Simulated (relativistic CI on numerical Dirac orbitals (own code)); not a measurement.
## Electric-dipole lines of Rf

Computed by Dirac-Coulomb-Breit CI, KLI orbitals optimised for each configuration, model QED, valence Slater integrals scaled by 0.85, P86 correlation energy added to each configuration (own radial code, finite nucleus).

Configurations in the expansion (outside the closed core [Rn] 5f14): 6d2 7s2, 6d 7s2 7p, 6d2 7s 7p, 6d 7s2 8s, 6d4, 6d3 7s, 6d2 7s 7d, 6d 7s2 9s, 6d 7s2 8p, 6d 7s2 7d, 6d 7s2 6f, 6d 7s2 9p, 6d 7s2 8d, 6d 7s2 10s, 6d 7s2 7f, 6d 7s2 10p, 6d 7s2 5g, 6d 7s2 9d, 6d 7s2 10d, 7s2 7p 7d, 6d3 7p, 6d2 7s 8s, 7s2 7p2, 7s 7p3, 7s 7p2 7d, 6d2 7p2, 6d 7p3, 6d 7p2 8s, 6d 7p2 9s, 6d 7s 7p2, 7s 7p2 8s, 6d 7p2 7d, 7s 7p2 9s, 7s2 7d2, 7s 7p 7d2, 7s 7d3. Double excitations out of closed p, d and f shells are left out; levels of such configurations are missing from the list, as are those of other unlisted configurations, and high levels can miss mixing partners. These lack a partner that the ground configuration has and come out too high: 6d 7s2 8p, 6d 7s2 6f, 6d 7s2 9p, 6d 7s2 8d, 6d 7s2 10s.

| λ vac (Å) | Lower | Upper | A (s⁻¹) | gf | Branching (%) |
| --- | --- | --- | --- | --- | --- |
| 2102.7 | 6d 7s2 7p 3F°_2 [2] | 6d 7s 7p2 3G_3 [208] | 3.41e+08 | 1.58e+00 | 89.2 |
| 2139.0 | 6d 7s2 7p 3F°_2 [2] | 6d 7s2 8d 3F_2 [201] | 8.39e+07 | 2.88e-01 | 52.1 |
| 2221.5 | 6d2 7s2 3F_3 [3] | 6d2 7s 7p 3D°_3 [213] | 1.45e+08 | 7.52e-01 | n/a |
| 2225.1 | 6d2 7s2 3F_2 [1] | 6d2 7s 7p 3D°_1 [158] | 4.43e+08 | 9.87e-01 | 78.9 |
| 2274.4 | 6d2 7s2 3F_3 [3] | 6d2 7s 7p 3D°_2 [204] | 1.53e+08 | 5.93e-01 | 58.2 |
| 2292.4 | 6d2 7s2 3F_2 [1] | 6d2 7s 7p 3G°_3 [149] | 1.49e+08 | 8.24e-01 | 85.7 |
| 2301.5 | 6d 7s2 7p 3F°_2 [2] | 6d 7s 7p2 3F_2 [150] | 8.16e+07 | 3.24e-01 | 31.9 |
| 2330.6 | 6d2 7s2 3F_3 [3] | 6d 7s2 8p 3F°_4 [185] | 1.49e+08 | 1.09e+00 | 55.4 |
| 2350.4 | 6d 7s2 7p 3F°_2 [2] | 6d3 7s 1P_1 [139] | 1.21e+08 | 3.00e-01 | 79.1 |
| 2393.0 | 6d2 7s2 3F_3 [3] | 6d 7s2 8p 3F°_4 [161] | 2.07e+08 | 1.60e+00 | 60.3 |
| 2393.4 | 6d2 7s2 3F_4 [6] | 6d2 7s 7p 3G°_5 [212] | 4.40e+08 | 4.16e+00 | 96.0 |
| 2400.0 | 6d2 7s2 3F_3 [3] | 6d2 7s 7p 3D°_2 [159] | 1.39e+08 | 6.01e-01 | 29.3 |
| 2401.8 | 6d2 7s2 3P_2 [5] | 6d2 7s 7p 3D°_3 [205] | 3.54e+08 | 2.14e+00 | 62.0 |
| 2420.0 | 6d2 7s2 3F_2 [1] | 6d2 7s 7p 3F°_2 [125] | 5.02e+08 | 2.21e+00 | 91.6 |
| 2439.0 | 6d2 7s2 3F_4 [6] | 6d2 7s 7p 3D°_3 [205] | 1.19e+08 | 7.45e-01 | 20.9 |
| 2443.1 | 6d2 7s2 3F_3 [3] | 6d2 7s 7p 1F°_3 [156] | 1.49e+08 | 9.35e-01 | 40.1 |
| 2443.2 | 6d2 7s2 3F_4 [6] | 6d2 7s 7p 3F°_4 [203] | 1.45e+08 | 1.16e+00 | 75.1 |
| 2484.0 | 6d 7s2 7p 3F°_2 [2] | 6d 7s2 9s 3D_2 [122] | 8.11e+07 | 3.75e-01 | 76.3 |
| 2505.2 | 6d2 7s2 3F_3 [3] | 6d2 7s 7p 3D°_2 [147] | 1.21e+08 | 5.67e-01 | 70.9 |
| 2511.0 | 6d2 7s2 3F_3 [3] | 6d2 7s 7p 3G°_4 [145] | 1.74e+08 | 1.48e+00 | 42.8 |
| 2520.3 | 6d2 7s2 3P_2 [5] | 6d2 7s 7p 3P°_1 [165] | 1.74e+08 | 4.96e-01 | 55.6 |
| 2524.0 | 6d2 7s2 3F_3 [3] | 6d2 7s 7p 3G°_4 [141] | 4.00e+07 | 3.44e-01 | 66.3 |
| 2542.5 | 6d2 7s2 3F_3 [3] | 6d2 7s 7p 3D°_3 [138] | 7.92e+07 | 5.37e-01 | 49.0 |
| 2578.3 | 6d2 7s2 3F_4 [6] | 6d 7s2 8p 3F°_4 [161] | 7.77e+07 | 6.97e-01 | 22.6 |
| 2586.8 | 6d2 7s2 3P_1 [7] | 6d2 7s 7p 3D°_2 [159] | 2.32e+08 | 1.16e+00 | 48.8 |
| 2595.6 | 6d2 7s2 3F_3 [3] | 6d2 7s 7p 3F°_3 [129] | 8.32e+07 | 5.88e-01 | 66.5 |
| 2599.5 | 6d2 7s2 3F_2 [1] | 6d2 7s 7p 3G°_3 [103] | 2.71e+08 | 1.92e+00 | 73.5 |
| 2602.2 | 6d2 7s2 3F_2 [1] | 6d 7s2 8p 3F°_2 [102] | 8.02e+07 | 4.07e-01 | 41.8 |
| 2616.5 | 6d2 7s2 3F_2 [1] | 6d 7s2 8p 3D°_1 [99] | 1.33e+08 | 4.11e-01 | 68.1 |
| 2636.6 | 6d2 7s2 3F_4 [6] | 6d2 7s 7p 1F°_3 [156] | 9.74e+07 | 7.11e-01 | 26.2 |
| 2664.1 | 6d2 7s2 3F_2 [1] | 6d2 7s 7p 3P°_2 [95] | 5.51e+07 | 2.93e-01 | 76.1 |
| 2664.1 | 6d2 7s2 3F_4 [6] | 6d2 7s 7p 3H°_5 [153] | 3.64e+07 | 4.26e-01 | 84.6 |
| 2715.8 | 6d2 7s2 3F_4 [6] | 6d2 7s 7p 3G°_4 [145] | 2.28e+08 | 2.27e+00 | 56.2 |
| 2781.6 | 6d 7s2 7p 3F°_2 [2] | 6d 7s2 7d 3G_3 [81] | 1.03e+08 | 8.39e-01 | 82.9 |
| 2852.3 | 6d2 7s2 3F_2 [1] | 6d2 7s 7p 3F°_3 [73] | 9.14e+07 | 7.81e-01 | 74.5 |
| 2854.9 | 6d2 7s2 3F_3 [3] | 6d2 7s 7p 3G°_3 [103] | 8.93e+07 | 7.64e-01 | 24.2 |
| 2866.3 | 6d2 7s2 3F_3 [3] | 6d2 7s 7p 5D°_4 [101] | 2.89e+07 | 3.21e-01 | 66.1 |
| 3000.6 | 6d2 7s2 3P_2 [5] | 6d 7s2 8p 3F°_2 [108] | 6.00e+07 | 4.05e-01 | 43.7 |
| 3065.5 | 6d2 7s2 3P_2 [5] | 6d 7s2 8p 3F°_2 [102] | 5.27e+07 | 3.71e-01 | 27.5 |
| 3097.4 | 6d2 7s2 1G_4 [13] | 6d2 7s 7p 1F°_3 [156] | 6.18e+07 | 6.22e-01 | 16.6 |
| 3255.9 | 6d2 7s2 3F_2 [1] | 6d2 7s 7p 5D°_2 [51] | 3.51e+07 | 2.79e-01 | 85.3 |
| 3538.2 | 6d 7s2 7p 3F°_2 [2] | 6d 7s2 8s 3D_2 [43] | 4.94e+07 | 4.64e-01 | 41.9 |
| 3579.2 | 6d 7s2 7p 3F°_2 [2] | 6d 7s2 8s 3D_1 [42] | 4.91e+07 | 2.83e-01 | 39.3 |
| 4679.5 | 6d 7s2 7p 3D°_3 [16] | 6d 7s2 7d 3G_4 [87] | 4.30e+07 | 1.27e+00 | 45.8 |
| 4865.2 | 6d 7s2 7p 1F°_3 [24] | 6d 7s2 7d 1G_4 [137] | 3.80e+07 | 1.21e+00 | 58.7 |

Terms are leading LS components. Brackets give the number of a level in order of energy, since labels repeat. The list gives strong lines, with weight on those to low levels, without lines whose two gauges differ by over a factor of 2.5, among the lowest 213 of 1442 levels, so that lines to higher ones, which can be the strongest, are missing, and without lines across small gaps between configurations, and without 86 lines that miss the measured interval by over 3.5 %, start from a term whose rates miss tabulated ones by over 60 %, have gauges far apart or, lacking measured levels, span too small a gap for the errors found; lines with a level outside our table were not tested and can miss by more. Levels whose partners in the same complex of configurations lie outside the list can be far off, and so can their lines. Rates are taken at the computed energies, electric ones in the length gauge.

Correlation outside the listed configurations is missing or only estimated: errors of thousands of cm⁻¹ between configurations and terms are usual at this charge. Rates and lifetimes follow the computed energies and can be off by large factors. The fine structure of a lone outer electron comes out too small, for d and f at times inverted, and misplaced configurations move strength between like terms.

LS names give the leading component of a level, which can be under half, so a name can repeat, a term be missing and a line seem to break the LS rules.

Cost: the run behind this took 12 s (wall time) on one thread of Intel Xeon Platinum 8488C (Sapphire Rapids). The host was shared with other jobs, which can slow a run.
